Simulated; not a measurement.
All-electron atom: Be II in [He] 2s1. All-electron calculation, scalar-relativistic Kohn-Sham, r2SCAN, spin-polarised, spherical densities, finite nucleus; open shells are filled with parallel spins first; meta-GGA in the generalised Kohn-Sham scheme; Fermi nuclear charge, rms radius 2.519 fm. Program: a radial shooting solver on a logarithmic mesh with Libxc functionals.

Unscreened Slater integrals over Kohn-Sham orbitals (cm^-1). They are taken over the spin-up orbitals.

\begin{tabular}{lr}
integral & value \\ \hline
F0(2s,2s) & 87761 \\
F0(2s,1s) & 121800 \\
G0(2s,1s) & 8615.7 \\
F0(1s,1s) & 497870 \\
\end{tabular}

The calculation behind this took 0.11 s of wall time on one thread (processor not recorded).
